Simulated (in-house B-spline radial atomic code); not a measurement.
Successive ionisation energies of californium; each step leads to the configuration of the next row (after the last: [Rn] 5f5/2(4)). Dirac energy differences include first-order Breit, QED and recoil terms. NIST's values go from ground level to ground level; the uncertainty of those that are theory runs from under 0.1 % in few-electron ions to several per cent in heavy many-electron ones. Computed with an all-electron radial atomic-structure program (B-spline basis): Dirac-Hartree-Fock, jj configuration that fills j = l - 1/2 first, finite nuclei.

A number in brackets counts the electrons of a j subshell.

```tsv
ion	configuration	ionisation energy (eV)	tabulated value (eV)	tabulated kind	computed minus tabulated (eV)	highest orbital	largest mean radius (bohr)
Cf	[Rn] 5f5/2(6) 5f7/2(4) 7s2	5.19	6.281878	measured	-1.09	7s1/2	4.2387
Cf+	[Rn] 5f5/2(6) 5f7/2(4) 7s1	?	?	semi-empirical	?	?	?
Cf2+	[Rn] 5f5/2(6) 5f7/2(4)	?	?	semi-empirical	?	?	?
Cf3+	[Rn] 5f5/2(6) 5f7/2(3)	35.83	37.7	semi-empirical	-1.87	5f7/2	1.6703
Cf4+	[Rn] 5f5/2(6) 5f7/2(2)	52.50	51.9	tabulated theory	0.60	5f7/2	1.6183
Cf5+	[Rn] 5f5/2(6) 5f7/2(1)	70.29	75	tabulated theory	-4.71	5f7/2	1.5709
Cf6+	[Rn] 5f5/2(6)	93.40	91	tabulated theory	2.40	5f5/2	1.5278
Cf7+	[Rn] 5f5/2(5)	113.32	112.9	tabulated theory	0.42	6p3/2	1.4869
```

Question: Fill in the row of Cf+.

Answer: ionisation energy (eV): 11.23; tabulated value (eV): 12; computed minus tabulated (eV): -0.77; highest orbital: 7s1/2; largest mean radius (bohr): 3.7987.

Question: Fill in the row of Cf2+.

Answer: ionisation energy (eV): 20.46; tabulated value (eV): 22.4; computed minus tabulated (eV): -1.94; highest orbital: 5f7/2; largest mean radius (bohr): 1.7267.

Question: Where is the largest jump?

Answer: From Cf to Cf+, by a factor of 2.16 (5.1924 to 11.233 eV); the highest orbital goes from 7s1/2 to 7s1/2.

Question: How far is this level of theory from the measured and semi-empirical values?

Answer: Over those 4 rows the differences run from -1.94 to -0.767 eV (mean absolute value 1.4 eV). The calculation leaves out correlation and, in open shells, the multiplet splittings that an average leaves out.

Run times: 9 timed runs behind this took 1.4 to 4 s of wall time each (median 1.6 s), on one thread (processor not recorded).
